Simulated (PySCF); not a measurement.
Al(Cl)2(Me)(OH2) (CH₅AlCl₂O), SMILES O.[CH3][Al]([Cl])[Cl] (of its parts, which are bonded in the computed structure), neutral, multiplicity 1.

Coordinates come from a ωB97X-D3(BJ)/def2-SVP optimisation. The structure was generated by enumeration; whether it is a known compound was not checked.

Two levels are set side by side: TDA-PBE/def2-SVPD (PySCF) and TDA-M06-2X/def2-SVPD (PySCF). Vertical, same geometry. The lowest singlet is HOMO→LUMO 99 % with PBE and HOMO→LUMO 95 % with the other functional; states are paired by order. Differences are taken from unrounded values.

| quantity | TDA-M06-2X |
|---|---|
| lowest singlet excitation (eV) | 6.96 |
| lowest triplet excitation (TDA) (eV) | 6.74 |
| first bright state (f over 0.05) (eV) | 6.96 |
| its oscillator strength | 0.11 |

Question: What does TDA-PBE give, and how far is it from TDA-M06-2X? (An estimate is asked for; the answer gives what the named calculation found.)

Answer: 
```json
[
 {"quantity": "lowest singlet excitation (eV)", "TDA-PBE": "5.50", "TDA-PBE minus TDA-M06-2X": "-1.46"},
 {"quantity": "lowest triplet excitation (TDA) (eV)", "TDA-PBE": "5.37", "TDA-PBE minus TDA-M06-2X": "-1.37"},
 {"quantity": "first bright state (f over 0.05) (eV)", "TDA-PBE": "5.50", "TDA-PBE minus TDA-M06-2X": "-1.46"},
 {"quantity": "its oscillator strength", "TDA-PBE": "0.05", "TDA-PBE minus TDA-M06-2X": "-0.06"}
]
```

A lower first singlet is the usual sign of a functional without exact exchange. Differences between two approximate levels are no errors against the true value.

Rough cost on one machine, each run with all the roots and properties that it gave: TDA-M06-2X against TDA-PBE about 6 times.
